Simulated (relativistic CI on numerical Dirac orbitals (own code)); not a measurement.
Electric-dipole transitions in Ac87+

Method of calculation: Dirac-Coulomb-Breit CI, separate exchange-only KLI orbitals for each configuration, QED by a radiative potential, unscaled Slater integrals (own radial code, finite nucleus).

CI space: 1s², 1s2s, 1s2p, 1s3s, 1s3p, 1s3d, 1s4s, 1s4p, 1s4d, 1s4f, 1s5s, 1s5p, 1s5d, 1s5f, 1s5g, 1s6s, 1s6p, 1s6d, 2s². Levels of other configurations are missing.

| λ vac (nm) | Lower | Upper | A (s⁻¹) | E lower (eV) | E upper (eV) |
| --- | --- | --- | --- | --- | --- |
| 0.01334 | 1s² ¹S0 [1] | 1s2p ¹P°1 [7] | 4.49e+16 | 0 | 92910 |
| 0.01391 | 1s² ¹S0 [1] | 1s2p ³P°1 [3] | 2.64e+16 | 0 | 89124 |
| 0.05165 | 1s2p ³P°1 [3] | 1s4d ³D2 [23] | 1.38e+15 | 89124 | 113129 |
| 0.06076 | 1s2p ³P°2 [6] | 1s4d ³D3 [26] | 1.24e+15 | 92848 | 113253 |
| 0.06590 | 1s2s ³S1 [2] | 1s3p ³P°2 [12] | 1.03e+15 | 88981 | 107795 |
| 0.06635 | 1s2p ³P°1 [3] | 1s3d ³D1 [14] | 1.28e+15 | 89124 | 107812 |
| 0.06637 | 1s2p ³P°1 [3] | 1s3d ³D2 [13] | 3.84e+15 | 89124 | 107804 |
| 0.06669 | 1s2p ³P°0 [5] | 1s3d ³D1 [14] | 2.55e+15 | 89219 | 107812 |
| 0.07003 | 1s2s ³S1 [2] | 1s3p ³P°1 [9] | 1.26e+15 | 88981 | 106685 |
| 0.08132 | 1s2p ³P°2 [6] | 1s3d ³D3 [16] | 3.81e+15 | 92848 | 108094 |
| 0.08163 | 1s2p ¹P°1 [7] | 1s3d ¹D2 [17] | 3.42e+15 | 92910 | 108099 |
| 0.15765 | 1s3p ³P°2 [12] | 1s5d ³D3 [40] | 2.08e+14 | 107795 | 115660 |
| 0.15782 | 1s3d ³D2 [13] | 1s5f ³F°3 [41] | 2.77e+14 | 107804 | 115660 |
| 0.16322 | 1s3d ³D3 [16] | 1s5f ³F°4 [45] | 2.73e+14 | 108094 | 115690 |
| 0.16332 | 1s3d ¹D2 [17] | 1s5f ¹F°3 [47] | 2.60e+14 | 108099 | 115691 |
| 0.19239 | 1s3p ³P°1 [9] | 1s4d ³D2 [23] | 3.18e+14 | 106685 | 113129 |
| 0.22718 | 1s3p ³P°2 [12] | 1s4d ³D3 [26] | 4.16e+14 | 107795 | 113253 |
| 0.22754 | 1s3d ³D2 [13] | 1s4f ³F°3 [27] | 8.11e+14 | 107804 | 113253 |
| 0.22780 | 1s3d ³D1 [14] | 1s4f ³F°2 [28] | 7.29e+14 | 107812 | 113254 |
| 0.22790 | 1s3p ¹P°1 [15] | 1s4d ¹D2 [29] | 3.75e+14 | 107814 | 113255 |
| 0.23764 | 1s3d ³D3 [16] | 1s4f ³F°4 [30] | 8.23e+14 | 108094 | 113312 |
| 0.23781 | 1s3d ¹D2 [17] | 1s4f ¹F°3 [31] | 7.83e+14 | 108099 | 113313 |
| 0.32066 | 1s2s ³S1 [2] | 1s2p ³P°2 [6] | 5.91e+13 | 88981 | 92848 |
| 0.42254 | 1s4p ³P°1 [19] | 1s5d ³D2 [37] | 5.53e+13 | 112662 | 115597 |
| 0.48919 | 1s4p ³P°2 [22] | 1s5d ³D3 [40] | 8.53e+13 | 113125 | 115660 |
| 0.48992 | 1s4d ³D2 [23] | 1s5f ³F°3 [41] | 1.47e+14 | 113129 | 115660 |
| 0.49040 | 1s4d ³D1 [24] | 1s5f ³F°2 [42] | 1.32e+14 | 113132 | 115661 |
| 0.49056 | 1s4p ¹P°1 [25] | 1s5d ¹D2 [43] | 7.71e+13 | 113134 | 115661 |
| 0.50866 | 1s4d ³D3 [26] | 1s5f ³F°4 [45] | 1.55e+14 | 113253 | 115690 |
| 0.50869 | 1s4f ³F°3 [27] | 1s5g ³G4 [44] | 2.52e+14 | 113253 | 115690 |
| 0.50889 | 1s4f ³F°2 [28] | 1s5g ³G3 [46] | 2.39e+14 | 113254 | 115691 |
| 0.50900 | 1s4d ¹D2 [29] | 1s5f ¹F°3 [47] | 1.48e+14 | 113255 | 115691 |
| 0.51739 | 1s4f ³F°4 [30] | 1s5g ³G5 [48] | 2.55e+14 | 113312 | 115708 |
| 0.51753 | 1s4f ¹F°3 [31] | 1s5g ¹G4 [49] | 2.48e+14 | 113313 | 115708 |
| 0.55655 | 1s4p ³P°2 [22] | 1s5s ³S1 [32] | 4.94e+13 | 113125 | 115353 |
| 0.90132 | 1s5p ³P°2 [36] | 1s6d ³D3 [58] | 2.51e+13 | 115595 | 116970 |
| 0.90365 | 1s5p ¹P°1 [39] | 1s6d ¹D2 [59] | 2.28e+13 | 115599 | 116971 |
| 1.0809 | 1s3s ³S1 [8] | 1s3p ³P°2 [12] | 9.54e+12 | 106648 | 107795 |
| 1.1077 | 1s3p ³P°1 [9] | 1s3d ³D2 [13] | 5.95e+12 | 106685 | 107804 |
| 2.5964 | 1s4s ³S1 [18] | 1s4p ³P°2 [22] | 2.35e+12 | 112648 | 113125 |
| 2.6553 | 1s4p ³P°1 [19] | 1s4d ³D2 [23] | 1.85e+12 | 112662 | 113129 |
| 5.1342 | 1s5s ³S1 [32] | 1s5p ³P°2 [36] | 7.71e+11 | 115353 | 115595 |
| 5.2454 | 1s5p ³P°1 [33] | 1s5d ³D2 [37] | 6.61e+11 | 115360 | 115597 |
| 8.9614 | 1s6s ³S1 [50] | 1s6p ³P°2 [54] | 3.08e+11 | 116794 | 116933 |
| 9.1504 | 1s6p ³P°1 [51] | 1s6d ³D2 [55] | 2.74e+11 | 116798 | 116934 |

Terms are leading LS components. Brackets give the number of a level in order of energy, since labels repeat. The list gives strong lines, with weight on those to low levels, without lines whose two gauges differ by over a factor of 2.5, among the lowest 59 of 60 levels, so that lines to higher ones, which can be the strongest, are missing. Levels whose partners in the same complex of configurations lie outside the list can be far off, and so can their lines. Rates are taken at the computed energies, electric ones in the length gauge.

At this charge energies of transitions that change n are usually good to better than 1 %, and those within a shell (Δn = 0) to a few per cent.

LS names give the leading component of a level, which can be under half, so a name can repeat, a term be missing and a line seem to break the LS rules.

Timing: a run of the calculation behind this took 2.5 s on one thread (processor not recorded).
